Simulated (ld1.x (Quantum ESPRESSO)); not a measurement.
Reading a pseudo-wave (plutonium (Pu))

Columns: radius, all-electron u(r) and pseudo u(r) of the 6s shell (level -75.71 eV) of plutonium in the configuration [Xe] 4f14 5d10 5f5 6s2 6p6 6d0 7s0 7p0; LDA (PZ), scalar-relativistic, TM semilocal scheme, ld1.x (Quantum ESPRESSO) 7.5.

```csv
r (bohr),all-electron,pseudo
0.115,0.2699,-0.0577
0.230,-0.3899,-0.1189
0.345,-0.0014,-0.1873
0.460,0.5048,-0.2664
0.575,0.5276,-0.3597
0.690,0.2035,-0.4689
0.805,-0.2184,-0.5921
0.920,-0.5852,-0.7219
1.035,-0.8399,-0.8438
1.150,-0.9807,-0.9391
1.265,-1.0289,-0.9906
1.380,-1.0107,-0.9903
1.495,-0.9496,-0.9429
1.610,-0.8645,-0.8634
1.725,-0.7688,-0.7687
1.840,-0.6713,-0.6713
1.955,-0.5778,-0.5778
2.070,-0.4917,-0.4917
2.185,-0.4143,-0.4143
2.300,-0.3464,-0.3464
2.415,-0.2876,-0.2876
2.530,-0.2374,-0.2374
2.645,-0.1950,-0.1950
2.760,-0.1594,-0.1594
2.875,-0.1297,-0.1297
2.990,-0.1052,-0.1052
```

Q: How many radial nodes do the two functions have?

A: The all-electron 6s function has n − l − 1 = 5 (the table is too coarse to show those close to the nucleus); the pseudo-wave has 0, since the states of the same l below it are removed with the core.

Q: At about which radius was the pseudo-wave matched?

A: 1.85 bohr. The columns agree to 0.0005 from 1.73 bohr on; several derivatives are matched, so the curves merge somewhat inside the radius.

Q: Is the pseudo-wave norm-conserving?

A: Yes: the TM semilocal scheme keeps the norm inside the radius equal to the all-electron one, which fixes the energy derivative of the logarithmic derivative at the level.

The run behind this took 5.5 s of wall time on one thread (processor not recorded).
